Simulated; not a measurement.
Reactions of C$_{3}$H$_{3}$FO$_{2}$Sn, SMILES `[F][Sn-]1[O]C=CC=[O+]1`.

Isolated molecules relaxed with PBE0-D4/def2-TZVP; ΔE leaves out vibrations. CCSD(T)/CBS is the MP2 limit (def2-TZVPP, def2-QZVPP) plus CCSD(T) − MP2 in def2-TZVPP, frozen cores. This one scheme is used for every species, atoms too. For atomizations the MP2-based limit and the directly extrapolated one differ by several kJ/mol either way, and by 10 to 25 for some Ge, Se and Sn compounds, so smaller differences from it don't rank the levels. Double bonds are as drawn, so ΔE can hold a change between cis and trans. DFT in def2-TZVPP. No spin–orbit coupling; open shells (•) take unrestricted orbitals. Spin–orbit coupling would lower the free atoms: a little for C, F, O; strongly for Sn. def2 core potentials past Kr. For Ga, Sn, Ti outer-core shells are correlated without core-valence functions, so the limit isn't a true one: a few kJ/mol of doubt a bond, and 10 to 20 or more in all where bonds break to atoms. Scalar relativity is left out up to krypton. One conformer a species, not always the lowest.

```json
{"reaction": "`[F][Sn-]1[O]C=CC=[O+]1` + `[CH3][Al]([CH3])[Cl]` → `[CH3][Sn][F]` + `[CH3][Al-]1([Cl])[O]C=CC=[O+]1`", "r2SCAN-D4 (kcal/mol)": "-16.8", "B2PLYP (kcal/mol)": "-17.0", "ωB97M-V (kcal/mol)": "-17.4", "CCSD(T)/CBS(def2) (kcal/mol)": "-17.1"}
{"reaction": "`[F][Sn-]1[O]C=CC=[O+]1` → 3 C• + F• + 3 H• + 2 O• + Sn•", "r2SCAN-D4 (kcal/mol)": "1062.6", "B2PLYP (kcal/mol)": "1043.3", "ωB97M-V (kcal/mol)": "1053.7", "CCSD(T)/CBS(def2) (kcal/mol)": "1053.9"}
{"reaction": "`[F][Sn-]1[O]C=CC=[O+]1` + H–F → `[F][Sn][F]` + `O=C/C=C\\O`", "r2SCAN-D4 (kcal/mol)": "9.5", "B2PLYP (kcal/mol)": "8.8", "ωB97M-V (kcal/mol)": "9.9", "CCSD(T)/CBS(def2) (kcal/mol)": "12.2"}
{"reaction": "`[F][Sn-]1[O]C=CC=[O+]1` + CH₃SH → `C[S][Sn][F]` + `O=C/C=C\\O`", "r2SCAN-D4 (kcal/mol)": "12.0", "B2PLYP (kcal/mol)": "12.7", "ωB97M-V (kcal/mol)": "13.9", "CCSD(T)/CBS(def2) (kcal/mol)": "13.9"}
{"reaction": "`[F][Sn-]1[O]C=CC=[O+]1` + `[OH][Ga]([Cl])[Cl]` → `[Cl][Ga-]1([Cl])[O]C=CC=[O+]1` + `[OH][Sn][F]`", "r2SCAN-D4 (kcal/mol)": "-4.9", "B2PLYP (kcal/mol)": "-4.7", "ωB97M-V (kcal/mol)": "-4.7", "CCSD(T)/CBS(def2) (kcal/mol)": "-4.7"}
{"reaction": "`[F][Sn-]1[O]C=CC=[O+]1` + NH₃ → `[NH2][Sn][F]` + `O=C/C=C\\O`", "r2SCAN-D4 (kcal/mol)": "26.2", "B2PLYP (kcal/mol)": "25.3", "ωB97M-V (kcal/mol)": "26.3", "CCSD(T)/CBS(def2) (kcal/mol)": "27.1"}
{"reaction": "`[F][Sn-]1[O]C=CC=[O+]1` + H₂S → `[F][Sn][SH]` + `O=C/C=C\\O`", "r2SCAN-D4 (kcal/mol)": "12.2", "B2PLYP (kcal/mol)": "12.5", "ωB97M-V (kcal/mol)": "13.6", "CCSD(T)/CBS(def2) (kcal/mol)": "14.2"}
{"reaction": "`[F][Sn-]1[O]C=CC=[O+]1` + CH₃OH → `C[O][Sn][F]` + `O=C/C=C\\O`", "r2SCAN-D4 (kcal/mol)": "18.0", "B2PLYP (kcal/mol)": "17.2", "ωB97M-V (kcal/mol)": "18.7", "CCSD(T)/CBS(def2) (kcal/mol)": "18.9"}
{"reaction": "`[F][Sn-]1[O]C=CC=[O+]1` + `CNC` → `C[N](C)[Sn][F]` + `O=C/C=C\\O`", "r2SCAN-D4 (kcal/mol)": "23.4", "B2PLYP (kcal/mol)": "23.3", "ωB97M-V (kcal/mol)": "25.0", "CCSD(T)/CBS(def2) (kcal/mol)": "23.7"}
{"reaction": "`[F][Sn-]1[O]C=CC=[O+]1` + `[CH3][Ti]([OH])([Cl])[Cl]` → `[CH3][Ti-]1([Cl])([Cl])[O]C=CC=[O+]1` + `[OH][Sn][F]`", "r2SCAN-D4 (kcal/mol)": "12.5", "B2PLYP (kcal/mol)": "13.1", "ωB97M-V (kcal/mol)": "13.6", "CCSD(T)/CBS(def2) (kcal/mol)": "10.9"}
```

Largest T1 diagnostic: 0.023, for `[CH3][Ti-]1([Cl])([Cl])[O]C=CC=[O+]1`.

Wall-clock times of runs on species here (2 to 15 atoms): PBE0-D4/def2-TZVPP single point (22 runs), 0.15 to 8 s each on 2 to 5 threads, plus one NVIDIA H100 GPU for 3 of the runs; B97M-V/def2-TZVPP single point (22 runs), 0.45 to 17 s each on 2 to 5 threads, plus one NVIDIA H100 GPU for 3 of the runs; wB97M-V/def2-TZVPP single point (22 runs), 0.55 to 22 s each on 2 to 5 threads, plus one NVIDIA H100 GPU for 3 of the runs; PBE0-D4/def2-TZVP relaxation (22 runs), 0.6 to 58 s each on 2 to 5 threads, plus one NVIDIA H100 GPU for 3 of the runs; CCSD(T)/def2-QZVPP single point (9 runs), 0.75 to 87 s each on 2 to 4 threads, plus one NVIDIA H100 GPU for one of the runs; PBE0-D4/def2-TZVP vibrational analysis (22 runs), 1.2 s to 4.3 min each on 2 to 5 threads, plus one NVIDIA H100 GPU for 3 of the runs. They ran on various AMD EPYC, Arm Neoverse and Intel Xeon processors (where recorded). Some hosts and some GPUs were shared with other jobs. The program was a development build.
